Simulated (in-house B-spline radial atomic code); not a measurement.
Configurations of Es VII (Es6+), with energies counted from [Rn] (5f5/2)6 (5f7/2)1. Method: Dirac-Hartree-Fock, average of each configuration as written, Fermi nucleus of rms radius 5.85048 fm. Calculated with an all-electron radial atomic-structure program (B-spline basis). Energies include first-order Breit, QED and recoil terms.

Occupations are held fixed; configurations that lie above the ionisation limit could autoionise.

```
                                                 configuration  E - E(ref) (eV)  highest orbital  its <r> (bohr)
                                        [Rn] (5f5/2)2 (5f7/2)5           10.943            5f7/2          0.9907
                                                 [Rn] (5f7/2)7           12.164            5f7/2          0.9884
    [Xe] 4f14 5d10 (5f5/2)4 (5f7/2)3 6s2 (6p1/2)2 (6p3/2)3 7s1           46.338            7s1/2           2.484
                               [Rn] (5f5/2)3 (5f7/2)3 (8d3/2)1            78.07            8d3/2           5.695
                              [Rn] (5f5/2)2 (5f7/2)4 (10d3/2)1           91.499           10d3/2           11.15
     [Xe] 4f14 (5d3/2)3 (5d5/2)6 (5f5/2)1 (5f7/2)6 6s2 6p6 9s1           227.97            9s1/2           6.286
[Xe] 4f14 (5d3/2)3 (5d5/2)6 (5f5/2)4 (5f7/2)3 6s2 6p6 (9d5/2)1           233.84            9d5/2           8.307
         [Xe] (4f5/2)5 (4f7/2)8 5d10 (5f7/2)7 6s2 6p6 (7d3/2)1           639.08            7d3/2           3.587
```

Task: Order these further configurations by energy, lowest first.
A. [Rn] (5f5/2)3 (5f7/2)3 (8g7/2)1
B. [Xe] 4f14 5d10 (5f5/2)5 (5f7/2)2 6s2 (6p1/2)1 (6p3/2)4 (10g7/2)1
C. [Rn] (5f5/2)5 (5f7/2)2
D. [Rn] (5f5/2)4 (5f7/2)2 (9g7/2)1
E. [Xe] 4f14 (5d3/2)4 (5d5/2)5 (5f5/2)1 (5f7/2)6 6s2 6p6 (9p3/2)1

Result: C (3.7952 eV), D (90.441 eV), A (90.967 eV), B (115.59 eV), E (222.79 eV).

Task: How far above the reference does [Xe] 4f14 5d10 (5f5/2)5 (5f7/2)2 6s2 (6p1/2)1 (6p3/2)4 (6d5/2)1 lie?

Result: 55.996 eV; its least bound orbital is 6d5/2 with <r> = 1.896 bohr.

Task: How far above the reference does [Xe] 4f14 (5d3/2)3 (5d5/2)6 (5f5/2)1 (5f7/2)6 6s2 6p6 (10g7/2)1 lie?

Result: 244.01 eV; its least bound orbital is 10g7/2 with <r> = 19.1 bohr.

Task: How far above the reference does [Rn] (5f5/2)4 (5f7/2)3 lie?

Result: 6.885 eV; its least bound orbital is 5f7/2 with <r> = 0.9935 bohr.

Time and hardware: 17 timed runs behind this took 2.5 to 3.7 s of wall time each (median 3.1 s), on one thread (processor not recorded).
